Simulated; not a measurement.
Reaction (atomization): `CC[O][Al]([F])[F]` → Al• + 2 C• + 2 F• + 5 H• + O•

Calculated with an electronic-structure code (gas phase, PBE0-D4/def2-TZVP geometries, no zero-point term in ΔE). CCSD(T)/CBS adds triple-zeta CCSD(T) − MP2 to the extrapolated MP2 energy (def2 sets, frozen cores). This one scheme is used for every species, atoms too. Functionals use def2-TZVPP. Open shells (•) are unrestricted, without spin–orbit coupling. Spin–orbit coupling would lower the free atoms: a little for Al, C, F, O. Each species was taken in one conformer, which may not be the lowest.

```tsv
species	PBE-D4 energy (Eh)
`CC[O][Al]([F])[F]`	-596.41669
Al•	-242.22763
C•	-37.79597
F•	-99.66912
H•	-0.49962
O•	-75.00967
```

Task: Work out ΔE.

Result: ΔE = 5 × (-0.49962) + 2 × (-37.79597) + 2 × (-99.66912) + (-242.22763) + (-75.00967) − (-596.41669) = 1.75111 Eh = +4597.5 kJ/mol. CCSD(T)/CBS gives +4551.5 kJ/mol.

Largest T1 diagnostic among the species: 0.018.

From BLYP to BHLYP (50 % exact exchange), in def2-TZVPP and without D4, ΔE moves by −126.1 kJ/mol: exact exchange takes away binding that semilocal exchange gives to molecules. In def2-TZVPP, CCSD(T) changes the Hartree–Fock value by +1057.2 kJ/mol (the triples alone add +61.9 kJ/mol) and MP2 changes it by +1185.4 kJ/mol; breaking electron pairs costs correlation energy, which Hartree–Fock lacks. At CCSD(T), def2-SVP lies −244.5 kJ/mol from the extrapolated value and def2-TZVPP −119.4 kJ/mol: correlation converges slowly with the basis, and small sets miss more of it in the bonded molecule than in its fragments.

For atomizations the MP2-based limit and the directly extrapolated one differ by several kJ/mol either way, and by 10 to 25 for some Ge, Se and Sn compounds, so smaller differences from it don't rank the levels.

Wall times of runs on species here (11 atoms): PBE-D4/def2-TZVPP single point, 2.2 s; PBE0-D4/def2-TZVPP single point, 2.5 s; CCSD(T)/def2-SVP single point, 6.5 s; PBE0-D4/def2-TZVP relaxation, 42 s; PBE0-D4/def2-TZVP vibrational analysis, 2.4 min; CCSD(T)/def2-TZVPP single point, 3.5 min. They ran on 4 threads of Arm Neoverse V2. The hosts were shared, so the times are rough. The program was a development build.
